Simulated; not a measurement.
Program: an electronic-structure code. Geometries: PBE0-D4/def2-TZVP. ΔE: electronic, gas phase. CBS: MP2 limit from def2 TZ/QZ plus the TZ coupled-cluster correction, frozen cores. DFT in def2-TZVPP. B3LYP here is the variant with VWN-RPA as its local correlation; programs differ in this. For Ge outer-core shells are correlated without core-valence functions, which leaves a few kJ/mol of doubt a bond. Scalar relativity is left out up to krypton. One conformer a species, not always the lowest.

Consider the formal exchange of groups at a Ge–Ge bond: `[F][GeH2][GeH3]` + `C=CNC` → `C=C[NH][GeH3]` + `[CH3][GeH2][F]`.

(1) Is it downhill or uphill in electronic energy at CCSD(T)/CBS, and by how much? (Best estimate.)

(2) What do these levels give: BHLYP-D4, B3LYP, LC-ωPBE, CCSD(T)/def2-SVP, CCSD(T)/def2-TZVPP, SCS-MP2/def2-QZVPP? (An estimate is asked.)

(3) What do rigid-rotor, harmonic-oscillator terms from PBE0-D4/def2-TZVP frequencies (298.15 K, 1 bar) make of the CCSD(T)/CBS value? (An estimate is asked.)

Largest T1 diagnostic among the species: 0.012.

## Answers

(1) The calculation gave: Downhill: ΔE = -48.6 kJ/mol.

(2) The program gave: BHLYP-D4 -41.0, B3LYP -34.1, LC-ωPBE -41.8, CCSD(T)/def2-SVP -37.9, CCSD(T)/def2-TZVPP -50.3, SCS-MP2/def2-QZVPP -55.8 kJ/mol.

(3) The calculation gave: ΔZPE = -4.7 kJ/mol, ΔH = -53.4 kJ/mol, ΔS = 1 J/(mol·K), ΔG = -53.8 kJ/mol.

Leaving LDA and LC-ωPBE aside and taking each functional with its dispersion term where it has one, the values, not all of them listed here, spread over 17.0 kJ/mol, from PBE-QIDH to PBE-D4. From PBE to PBE0 (25 % exact exchange), in def2-TZVPP and without D4, ΔE moves by −5.1 kJ/mol. At CCSD(T), def2-SVP lies +10.7 kJ/mol from the extrapolated value and def2-TZVPP −1.7 kJ/mol.

Wall times of runs on species here (8 to 11 atoms): LC-wPBE/def2-TZVPP single point (2 runs), 1.5 to 2.3 s each on 4 threads; BHLYP-D4/def2-TZVPP single point (4 runs), 1.8 to 2.9 s each on 2 to 4 threads; MP2/def2-QZVPP single point (4 runs), 11 to 26 s each on 2 to 4 threads; PBE0-D4/def2-TZVP vibrational analysis (4 runs), 56 s to 2.2 min each on 2 to 4 threads. They ran on Arm Neoverse V1 or Arm Neoverse V2 (where recorded). Some hosts were shared with other jobs. The program was a development build.
